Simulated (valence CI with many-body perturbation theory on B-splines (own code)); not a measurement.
## E1 transitions of Th LXXXV

Calculated by relativistic CI+MBPT: four valence electrons over a frozen Dirac-Fock core [He], radial functions for each j: 11 s, 11 p, 10 d, 8 f, 5 g, 2 h, with the one-electron correlation potential Σ1, the two-electron term Σ2, the three-electron term Σ3, Breit, model QED; selected CI, second order for the rest, scaled by the run's own slope (own B-spline code, finite nucleus).

The last digits are not significant, and no measured levels were compared; by estimate large intervals hold to a few tenths of a per cent, small ones and those within an open d or f shell to about a per cent. Among the levels kept, up to 1000 cm⁻¹ of a level comes from second order outside the variational space, and about a tenth of that is noise between levels of different J, which matters for small intervals.

Lines 51 to 100 of 573 in falling wavelength, among levels below 24341 eV, chosen from the strongest by gf and those to the six lowest levels. Wavelengths and rates use the calculated energies. Electric multipoles are in the length gauge, E1 and E2 with the static RPA response of the core. Weak lines are less certain than strong ones. Lines between different terms over intervals too small for the method are left out, as are lines whose strength nearly cancels. The highest levels of a list are the least certain.

Levels are named by their leading jj configuration (3d3/2^4 stands for four electrons in 3d with j = 3/2), which in mixed levels can hold well under half, so a name can repeat and another be missing. Letters in brackets count levels of one name in rising energy.

```
λ vac (nm)                           Upper                           Lower   A (s⁻¹)  S (a.u.)
     3.300  (2s 2p1/2 2p3/2 3d5/2) J=2 [b]  (2s 2p1/2 2p3/2 3p3/2) J=2 [b]  1.32e+11  1.17e-02
     3.238       (2p1/2^2 2p3/2 3d5/2) J=3       (2p1/2^2 2p3/2 3p3/2) J=3  5.93e+10  6.96e-03
     3.186  (2s 2p1/2 2p3/2 3d5/2) J=3 [a]  (2s 2p1/2 2p3/2 3p3/2) J=3 [a]  5.45e+10  6.09e-03
     3.167          (2s 2p1/2^2 4p3/2) J=2          (2s^2 2p1/2 4p3/2) J=1  9.69e+10  7.60e-03
     3.158  (2s 2p1/2 2p3/2 3d5/2) J=4 [b]      (2s 2p1/2 2p3/2 3p3/2) J=4  7.90e+10  1.11e-02
     3.107  (2s 2p1/2 2p3/2 3d5/2) J=1 [a]  (2s 2p1/2 2p3/2 3p3/2) J=1 [a]  1.50e+11  6.67e-03
     3.096          (2s 2p1/2^2 3p3/2) J=2          (2s^2 2p1/2 3p3/2) J=1  1.22e+11  8.90e-03
     3.079       (2p1/2^2 2p3/2 3d5/2) J=1       (2p1/2^2 2p3/2 3p3/2) J=1  1.70e+11  7.35e-03
     3.048       (2p1/2^2 2p3/2 3p3/2) J=3  (2s 2p1/2 2p3/2 3p3/2) J=2 [c]  1.13e+11  1.10e-02
     3.046          (2s 2p1/2^2 2p3/2) J=2          (2s^2 2p1/2 2p3/2) J=2  2.55e+10  1.78e-03
     3.018          (2s^2 2p3/2 3d5/2) J=1          (2s^2 2p3/2 3p3/2) J=1  1.62e+11  6.59e-03
     2.924          (2s 2p1/2^2 2p3/2) J=2          (2s^2 2p1/2 2p3/2) J=1  3.06e+10  1.89e-03
     2.628          (2s^2 2p1/2 4d3/2) J=1          (2s^2 2p1/2 4p1/2) J=0  1.37e+12  3.68e-02
     2.586          (2s 2p1/2^2 4d3/2) J=1          (2s 2p1/2^2 4p1/2) J=1  7.31e+11  1.87e-02
     2.581          (2s 2p1/2^2 4d3/2) J=1          (2s 2p1/2^2 4p1/2) J=0  1.44e+12  3.66e-02
     2.575          (2s 2p1/2^2 4d3/2) J=2          (2s 2p1/2^2 4p1/2) J=1  2.10e+12  8.83e-02
     2.575          (2s^2 2p1/2 4d3/2) J=2          (2s^2 2p1/2 4p1/2) J=1  2.15e+12  9.05e-02
     2.549          (2s 2p1/2^2 4p3/2) J=1             (2s 2p1/2^2 4s) J=0  1.75e+12  4.28e-02
     2.515          (2s^2 2p1/2 4d3/2) J=1          (2s^2 2p1/2 4p1/2) J=1  8.13e+11  1.92e-02
     2.492          (2s^2 2p1/2 4p3/2) J=1             (2s^2 2p1/2 4s) J=1  9.61e+11  2.20e-02
     2.491      (2s 2p1/2 2p3/2^2) J=1 [a]              (2s^2 2p3/2^2) J=2  5.04e+10  1.15e-03
     2.491          (2s^2 2p1/2 4p3/2) J=2             (2s^2 2p1/2 4s) J=1  2.77e+12  1.06e-01
     2.482          (2s^2 2p1/2 4p3/2) J=1             (2s^2 2p1/2 4s) J=0  1.89e+12  4.27e-02
     2.476          (2s 2p1/2^2 4p3/2) J=2             (2s 2p1/2^2 4s) J=1  2.70e+12  1.01e-01
     2.464      (2s 2p1/2 2p3/2^2) J=2 [b]              (2s^2 2p3/2^2) J=2  3.84e+10  1.42e-03
     2.460          (2s 2p1/2^2 4p3/2) J=1             (2s 2p1/2^2 4s) J=1  9.69e+11  2.14e-02
     2.432       (2p1/2^2 2p3/2 3d3/2) J=3      (2s 2p1/2 2p3/2 3d3/2) J=4  1.16e+11  5.74e-03
     2.415       (2p1/2^2 2p3/2 3d5/2) J=4      (2s 2p1/2 2p3/2 3d5/2) J=5  1.17e+11  7.31e-03
     2.415       (2p1/2^2 2p3/2 3d5/2) J=3  (2s 2p1/2 2p3/2 3d5/2) J=4 [b]  9.18e+10  4.47e-03
     2.396       (2p1/2^2 2p3/2 3p1/2) J=2      (2s 2p1/2 2p3/2 3p1/2) J=3  1.33e+11  4.52e-03
     2.371          (2s 2p1/2^2 2p3/2) J=1          (2s^2 2p1/2 2p3/2) J=2  9.23e+10  1.82e-03
     2.370       (2p1/2^2 2p3/2 3p3/2) J=3      (2s 2p1/2 2p3/2 3p3/2) J=4  8.97e+10  4.13e-03
     2.297          (2s 2p1/2^2 2p3/2) J=1          (2s^2 2p1/2 2p3/2) J=1  2.00e+10  3.59e-04
     2.151           (2p1/2^2 2p3/2^2) J=2          (2s 2p1/2 2p3/2^2) J=3  1.72e+11  4.23e-03
     1.126  (2s 2p1/2 2p3/2 3p3/2) J=3 [b]     (2s 2p1/2 2p3/2 3s) J=2 [c]  5.72e+11  2.82e-03
     1.104  (2s 2p1/2 2p3/2 3d3/2) J=3 [b]  (2s 2p1/2 2p3/2 3p1/2) J=2 [b]  3.23e+12  1.50e-02
     1.101  (2s 2p1/2 2p3/2 3d3/2) J=2 [d]  (2s 2p1/2 2p3/2 3p1/2) J=1 [c]  4.32e+12  1.42e-02
     1.101  (2s 2p1/2 2p3/2 3d3/2) J=1 [d]  (2s 2p1/2 2p3/2 3p1/2) J=1 [c]  3.58e+12  7.07e-03
     1.098          (2s^2 2p1/2 3d3/2) J=1          (2s^2 2p1/2 3p1/2) J=0  4.22e+12  8.27e-03
     1.097  (2s 2p1/2 2p3/2 3d5/2) J=3 [c]          (2p1/2^2 2p3/2 3s) J=2  8.98e+11  4.10e-03
     1.095  (2s 2p1/2 2p3/2 3d3/2) J=2 [b]  (2s 2p1/2 2p3/2 3p1/2) J=2 [b]  4.42e+12  1.43e-02
     1.093          (2s^2 2p3/2 3d5/2) J=3     (2s 2p1/2 2p3/2 3s) J=2 [c]  5.95e+11  2.68e-03
     1.089  (2s 2p1/2 2p3/2 3d3/2) J=0 [b]  (2s 2p1/2 2p3/2 3p1/2) J=1 [c]  4.30e+12  2.75e-03
     1.088  (2s 2p1/2 2p3/2 3d3/2) J=3 [a]      (2s 2p1/2 2p3/2 3p1/2) J=3  6.03e+11  2.68e-03
     1.083  (2s 2p1/2 2p3/2 3d3/2) J=1 [b]  (2s 2p1/2 2p3/2 3p1/2) J=2 [b]  5.74e+12  1.08e-02
     1.081  (2s 2p1/2 2p3/2 3p3/2) J=2 [a]     (2s 2p1/2 2p3/2 3s) J=2 [b]  1.16e+12  3.61e-03
     1.073          (2s^2 2p3/2 3d3/2) J=2          (2s^2 2p3/2 3p1/2) J=2  3.33e+12  1.02e-02
     1.073          (2s^2 2p3/2 3d3/2) J=2          (2s^2 2p3/2 3p1/2) J=1  3.41e+12  1.04e-02
     1.071       (2p1/2^2 2p3/2 3d3/2) J=2       (2p1/2^2 2p3/2 3p1/2) J=2  3.42e+12  1.04e-02
     1.071       (2p1/2^2 2p3/2 3d3/2) J=2       (2p1/2^2 2p3/2 3p1/2) J=1  3.49e+12  1.06e-02
```

Cost: the run behind this took 1.7 min (wall time) on one thread of Arm Neoverse V1. The host was shared with other jobs, which can slow a run.
